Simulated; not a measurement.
`C[O][W]([OH])([F])([O]C)([O]C)[O]C`, relaxed with RKS PBE0-D4/def2-TZVP from a GFN2-xTB geometry. The force threshold is 0.005 eV/Å; the program also tests the step.

The species carries charge 0 and has multiplicity 1. W: def2 effective core potential.

Start:

```xyz
24

C     1.627    0.371    1.831
O     0.611    1.105    1.206
W    -0.517    0.353   -0.079
O    -2.116    1.017    0.715
F    -1.617   -0.456   -1.467
O    -0.467    1.908   -1.117
C     0.756    2.530   -1.386
O     0.967   -0.378   -0.954
C     0.984   -1.677   -1.480
O    -0.707   -1.207    0.913
C    -1.943   -1.840    1.111
H     2.356    0.033    1.070
H     1.193   -0.510    2.342
H     2.147    0.997    2.574
H    -2.675    1.759    0.455
H     0.611    3.380   -2.069
H     1.453    1.809   -1.855
H     1.193    2.901   -0.440
H     0.325   -1.736   -2.364
H     0.632   -2.390   -0.709
H     2.005   -1.953   -1.784
H    -1.817   -2.742    1.727
H    -2.632   -1.146    1.623
H    -2.373   -2.129    0.136
```

```csv
step,energy (eV),largest force (eV/Å),largest move (Å)
1,-19131.5058,1.754,0.000
2,-19131.8214,0.443,0.190
3,-19131.8826,0.352,0.108
4,-19131.9174,0.301,0.122
5,-19131.9368,0.237,0.156
6,-19131.9496,0.206,0.155
7,-19131.9621,0.275,0.167
8,-19131.9634,0.503,0.150
9,-19131.9805,0.083,0.200
10,-19131.9861,0.106,0.053
11,-19131.9893,0.059,0.127
16,-19131.9946,0.185,0.079
21,-19132.0058,0.126,0.099
26,-19132.0283,0.156,0.030
31,-19132.0467,0.064,0.019
36,-19132.0541,0.158,0.084
41,-19132.0672,0.103,0.096
46,-19132.0891,0.072,0.039
51,-19132.1106,0.034,0.098
56,-19132.1201,0.025,0.047
61,-19132.1230,0.094,0.030
66,-19132.1281,0.139,0.088
71,-19132.1338,0.083,0.059
76,-19132.1349,0.003,0.003
```

End:

```xyz
24

C     2.003    0.080    2.335
O     0.714    0.280    1.847
W    -0.275    0.025    0.299
O    -1.661    1.308    0.656
F    -1.085   -0.426   -1.386
O     0.555    1.414   -0.695
C     0.115    2.259   -1.707
O     1.083   -1.175   -0.250
C     1.631   -1.494   -1.491
O    -1.471   -1.197    1.033
C    -2.821   -1.477    0.815
H     2.514   -0.671    1.722
H     1.953   -0.262    3.371
H     2.563    1.019    2.295
H    -1.639    2.195    0.294
H    -0.479    1.706   -2.441
H     0.979    2.710   -2.204
H    -0.499    3.078   -1.303
H     0.844   -1.795   -2.189
H     2.347   -2.312   -1.374
H     2.151   -0.622   -1.905
H    -3.123   -2.299    1.468
H    -3.418   -0.587    1.040
H    -2.979   -1.757   -0.231
```

Run time 5.6 min (4 threads of an AMD EPYC 7R13 on a shared host and a share of an NVIDIA H100 80 GB); peak host memory 1.2 GiB.
